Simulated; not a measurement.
Program: an electronic-structure code.

Input file:

```yaml
crystal:
  lattice:
    - [7.713845, 0.0, 0.0]
    - [0.0, 7.713845, 0.0]
    - [0.0, 0.0, 7.713845]
  atoms:
    - { symbol: Cl, position: [0.36867368, 0.98369289, 0.82832961] }
    - { symbol: H, position: [0.42557884, 1.12651526, 0.89571231] }
    - { symbol: Cl, position: [0.71577195, 0.99243568, 0.38617642] }
    - { symbol: H, position: [0.88034477, 1.02309462, 0.38549928] }
    - { symbol: Cl, position: [0.4017611, 0.25118964, 0.17782993] }
    - { symbol: H, position: [0.32374267, 0.36303289, 0.09189092] }
    - { symbol: Cl, position: [0.13694091, 0.80852874, 0.32541659] }
    - { symbol: H, position: [0.04831728, 0.82116919, 0.46220116] }
    - { symbol: Cl, position: [0.77135231, 0.72644922, 0.77409609] }
    - { symbol: H, position: [0.73332132, 0.8162864, 0.6394358] }
    - { symbol: Cl, position: [0.92394849, 0.29540496, 0.49496974] }
    - { symbol: H, position: [0.86597573, 0.33178615, 0.34295884] }
    - { symbol: Cl, position: [0.44048032, 0.46409603, 0.60486443] }
    - { symbol: H, position: [0.29537083, 0.50958607, 0.52820955] }
    - { symbol: Cl, position: [0.17147164, 0.59345236, 0.96378629] }
    - { symbol: H, position: [0.27516045, 0.59946427, 0.81588674] }
    - { symbol: Cl, position: [0.75176077, 0.55316186, 0.15588044] }
    - { symbol: H, position: [0.61393515, 0.4539533, 0.13862245] }
    - { symbol: Cl, position: [0.96650862, 0.11956338, 0.98227749] }
    - { symbol: H, position: [0.89476061, -0.00975349, 0.90764008] }
basis:
  ecutwfc: 420.0
kpoints:
  mp_grid: { grid: [1, 1, 1] }
hamiltonian:
  xc: pbe
  dispersion: d3bj
scf:
  occupations: { method: fermi_dirac, width: 0.05 }
  lower_state_search: "off"
  max_iter: 53
md:
  timestep: 0.75
  n_steps: 25
  ensemble: nve
  temperature: 300.0
  initial_velocities: maxwell_boltzmann
  seed: 267169
  friction: 0.05
  temperature_schedule: [{ n_steps: 10, end_temperature: 100.0 }]
```

Command:

```bash
$ dft run input.yaml --threads 1 --pin off --max-ram 3072MiB --backend cpu --events-out ev --progress --plain --runs-dir out
```

Task: What does the program answer?

Result: The program refused the input.

```
Error: invalid value for `md.friction`: only applies to ensemble: nvt_langevin or npt_langevin — drop it or switch ensemble
```

Timing: the PBE-D3(BJ) dynamics run behind this (20 atoms in its input) lasted 0.02 s of wall time on one thread of Arm Neoverse V1. The host was shared, so the time is rough. The program was a development build.
